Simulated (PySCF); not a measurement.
The multiplicity was assumed; other spin states weren't computed.

Delta-SCF ions had no search for a lower state. 

# Zn4O(CF3CO2)6 (charge 0, multiplicity 1)

Level of theory: PBE0-D3(BJ)/def2-SVP // PBE-D3(BJ)/def2-SVP run with PySCF.

```
Item                                                            Value
--------------------------------------  -----------------------------
HOMO                                                         -9.82 eV
dipole moment                                                  0.46 D
LUMO                                                         -1.96 eV
HOMO–LUMO gap                                                 7.86 eV
vertical ionisation energy (Delta-SCF)                       11.06 eV
total energy                                           -10342.9692 Ha
cost                                    very roughly 100 core-minutes
```

```xyz
47

O     -0.0070    -0.0234    -0.0026
Zn     1.1354     1.1188     1.1496
Zn     1.1413    -1.1638    -1.1489
Zn    -1.1502     1.1264    -1.1469
Zn    -1.1547    -1.1725     1.1360
O      3.0473     0.7820     0.8072
O      3.0530    -0.8324    -0.7971
C      3.5941    -0.0252     0.0069
C      5.1493     0.0201    -0.0199
F      5.5324     1.0315    -0.8285
F      5.6614    -1.1244    -0.4910
F      5.6401     0.2424     1.2085
O      0.7887     3.0321     0.8223
O     -0.8181     3.0360    -0.7896
C     -0.0171     3.5780     0.0204
C      0.0070     5.1335    -0.0140
F      0.8079     5.5253    -1.0281
F      0.4848     5.6383     1.1308
F     -1.2239     5.6235    -0.2246
O      0.7944     0.7635     3.0579
O     -0.8160    -0.8449     3.0515
C     -0.0111    -0.0432     3.5985
C     -0.0299    -0.0042     5.1540
F     -0.7056     1.0958     5.5480
F      1.2215     0.0642     5.6360
F     -0.6324    -1.0850     5.6645
O      0.8119    -0.8134    -3.0618
O     -0.8000     0.7936    -3.0575
C      0.0084    -0.0065    -3.6035
C      0.0313     0.0481    -5.1584
F      0.6898     1.1622    -5.5406
F     -1.2204     0.1007    -5.6425
F      0.6520    -1.0181    -5.6778
O      0.7944    -3.0779    -0.8234
O     -0.8160    -3.0826     0.7849
C     -0.0108    -3.6241    -0.0212
C      0.0214    -5.1793     0.0197
F      0.8302    -5.5621     1.0311
F      0.4958    -5.6865    -1.1255
F     -1.2054    -5.6754     0.2392
O     -3.0620     0.7781    -0.8143
O     -3.0667    -0.8278     0.7985
C     -3.6083    -0.0233    -0.0078
C     -5.1632     0.0271     0.0255
F     -5.5392     1.0377     0.8385
F     -5.6770    -1.1169     0.4960
F     -5.6588     0.2542    -1.2000
```
Charge 0, spin multiplicity 1.
